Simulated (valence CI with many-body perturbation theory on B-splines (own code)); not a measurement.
Es⁶⁷⁺: E2, M1 decay

Level of theory: valence CI with perturbative core correlation (CI+MBPT): four valence electrons over a frozen Dirac-Fock core [Ar] 3d10, a basis of 11 s, 11 p, 9 d, 7 f, 5 g, 2 h, 1 i functions for each j, with the one-electron correlation potential Σ1 (screened to all orders), the two-electron term Σ2, the three-electron term Σ3, Breit, model QED; selected single and double excitations, second order for the rest (own B-spline code, finite nucleus).

The last digits are not significant, and no measured levels were compared; by estimate large intervals hold to a few tenths of a per cent, small ones and those within an open d or f shell to about a per cent.

Lines 1 to 15 of 15 in falling wavelength, among levels below 110.69 Ry, chosen from the decays that carry over 1 % of a level's rate. Wavelengths and rates use the calculated energies. Electric multipoles are in the length gauge, E1 and E2 with the static RPA response of the core. S is in atomic units (e²a₀⁴ for E2 and M2, e²a₀⁶ for E3), for M1 in squared Bohr magnetons. Weak lines are less certain than strong ones. Lines between different terms over intervals too small for the method are left out, as are lines whose strength nearly cancels.

Levels are named by their leading jj configuration (3d3/2^4 stands for four electrons in 3d with j = 3/2), which in mixed levels can hold well under half, so a name can repeat and another be missing. Letters in brackets count levels of one name in rising energy.

```tsv
λ vac (Å)	Upper	Lower	Type	A (s⁻¹)	S (a.u.)
28.61	(4s 4p1/2 4p3/2 4d5/2) J=4 [a]	(4s 4p1/2^2 4d5/2) J=3	M1	4.48e+08	3.50e+00
27.36	(4s^2 4p3/2 4d5/2) J=4	(4s^2 4p1/2 4d5/2) J=3	M1	4.40e+08	3.00e+00
27.36	(4s^2 4p3/2 4d5/2) J=4	(4s^2 4p1/2 4d5/2) J=3	E2	3.05e+07	3.76e-03
27.26	(4s^2 4p3/2 4d5/2) J=4	(4s^2 4p1/2 4d5/2) J=2	E2	5.43e+07	6.56e-03
26.90	(4s^2 4p1/2 4p3/2) J=1	(4s^2 4p1/2^2) J=0	M1	5.73e+08	1.24e+00
26.61	(4s^2 4p3/2^2) J=2	(4s^2 4p1/2 4p3/2) J=2	M1	4.41e+08	1.54e+00
26.61	(4s^2 4p3/2^2) J=2	(4s^2 4p1/2 4p3/2) J=2	E2	1.37e+08	8.14e-03
26.54	(4s^2 4p1/2 4p3/2) J=2	(4s^2 4p1/2^2) J=0	E2	7.73e+07	4.54e-03
26.26	(4s^2 4p3/2^2) J=2	(4s^2 4p1/2 4p3/2) J=1	M1	4.45e+08	1.50e+00
26.26	(4s^2 4p3/2^2) J=2	(4s^2 4p1/2 4p3/2) J=1	E2	6.03e+07	3.36e-03
25.84	(4s^2 4p3/2^2) J=0	(4s^2 4p1/2 4p3/2) J=2	E2	2.21e+08	2.27e-03
25.51	(4s^2 4p3/2^2) J=0	(4s^2 4p1/2 4p3/2) J=1	M1	9.53e+08	5.87e-01
19.46	(4s^2 4p3/2 4d5/2) J=4	(4s 4p1/2^2 4p3/2) J=2	E2	7.93e+06	1.78e-04
14.18	(4s 4p1/2 4p3/2 4d3/2) J=4	(4s^2 4p1/2 4p3/2) J=2	E2	1.50e+09	6.92e-03
14.05	(4s 4p1/2^2 4d3/2) J=2	(4s^2 4p1/2^2) J=0	E2	1.74e+09	4.25e-03
```

Time and hardware: the calculation behind this took 3.4 min of wall time on one thread of Arm Neoverse V1. The host was shared with other jobs, which can slow a run.
